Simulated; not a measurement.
Born–Oppenheimer molecular dynamics of GeH4O (6 atoms, charge 0, multiplicity 1). It starts at the highest image of a converged band. Of that band: Beside the main top the profile has a ripple of under 15 meV (maxima at images 1, 6), which may be a very shallow well or noise. A vibrational analysis at the climbing image gives one clearly imaginary mode, 1459i cm⁻¹: a first-order saddle point.

Computed with an electronic-structure code, RKS B3LYP-D4/def2-SVPD.

- ensemble: NVE (velocity Verlet)
- time step: 0.5 fs
- steps asked: 200
- starting velocities drawn for: 300 K
- seed: 4210

First frame:

```xyz
6
Properties=species:S:1:pos:R:3
Ge 0.179 0.028 -0.371
O 0.738 0.206 1.611
H 0.630 -0.624 2.101
H 1.554 -0.025 0.509
H -0.700 1.293 -0.571
H -0.828 -1.161 -0.354
```

How far do the bonds stretch over the last three quarters of this one trajectory? (Pairs bonded in most of those frames.)


```tsv
bond	mean (Å)	spread (Å)	shortest	longest
Ge1–O2	1.856	0.180	1.62	2.13
Ge1–H4	1.587	0.118	1.40	1.79
Ge1–H5	1.559	0.019	1.53	1.62
Ge1–H6	1.595	0.070	1.47	1.71
O2–H3	0.966	0.008	0.95	0.98
```

Mean temperature of the second half: 2433 K. The conserved energy stayed within 0.55 meV per atom of its start (net change -0.33 meV per atom), so the integration is sound. The kinetic energy rose, since the run started high on the potential surface and went downhill. A run of 0.1 ps of so small a system gives no equilibrium averages. The orbitals stay closed-shell, which can raise the energy where a bond breaks towards radicals; this wasn't checked here.

Run time: 5.3 min on 2 threads of Arm Neoverse V1 (shared host), peak memory 0.18 GiB.
